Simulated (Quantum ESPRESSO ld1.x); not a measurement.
Ta35+, configuration [Kr] 4d2 (the NIST ground configuration).

Calculated with ld1.x of Quantum ESPRESSO 7.5: scalar-relativistic Kohn-Sham, LDA (Slater exchange, Perdew-Zunger correlation), spin-polarised, spherical densities, point nucleus; open shells are filled with parallel spins first.

Energy parts (eV):
total: -405372.2
kinetic: 447301.1
electron-nucleus: -942368.5
Hartree: 96441.3
exchange-correlation: -6746.1

Orbitals (lengths in bohr, moments of r in powers of bohr; <r^-3> diverges for s and p1/2; r(max) is where P^2 peaks):
orbital	occ.	eigenvalue (eV)	r(max)	<r^4>	<r^-3>	<r>
1s up	1	-68771.0	0.012	6.215e-07	-	0.01867
1s down	1	-68770.9	0.012	6.215e-07	-	0.01867
2s up	1	-13027.8	0.067	0.00009376	-	0.07896
2s down	1	-13025.7	0.067	0.00009375	-	0.07896
2p up	3	-11601.4	0.055	0.00007312	18740	0.07056
2p down	3	-11599.7	0.055	0.00007310	18740	0.07055
3s up	1	-4069.90	0.187	0.003318	-	0.2031
3s down	1	-4068.43	0.187	0.003312	-	0.2031
3p up	3	-3645.00	0.186	0.003504	4256	0.2026
3p down	3	-3643.44	0.186	0.003497	4258	0.2025
3d up	5	-3158.41	0.151	0.002639	551.9	0.1829
3d down	5	-3156.47	0.151	0.002634	551.9	0.1828
4s up	1	-1801.88	0.407	0.05281	-	0.4165
4s down	1	-1796.54	0.407	0.05289	-	0.4166
4p up	3	-1645.73	0.420	0.06112	1312	0.4293
4p down	3	-1640.47	0.420	0.06126	1311	0.4294
4d up	2	-1457.13	0.414	0.06476	164.1	0.4293
4d down	0	-1451.88	0.414	0.06497	164.0	0.4296
5s up	0	-1007.86	0.742	0.4524	-	0.7216
5s down	0	-1005.31	0.742	0.4554	-	0.7229
5p up	0	-937.595	0.766	0.5311	557.1	0.7484
5p down	0	-935.238	0.772	0.5349	554.5	0.7498

The highest occupied level is 4d up at -1457.1 eV. The density falls to 0.001 e/bohr^3 at r = 1.11 bohr. Spin moment in Bohr magnetons: 2. For comparison, the ionisation energy in NIST's Atomic Spectra Database is 1490 eV (theoretical). In exact Kohn-Sham theory the highest level is minus the ionisation energy, but local and semilocal functionals leave it too shallow, through self-interaction and a potential that decays too fast; potentials with the right tail come closer.

Cost: the calculation behind this took 1.2 s (wall time) on one thread (processor not recorded).
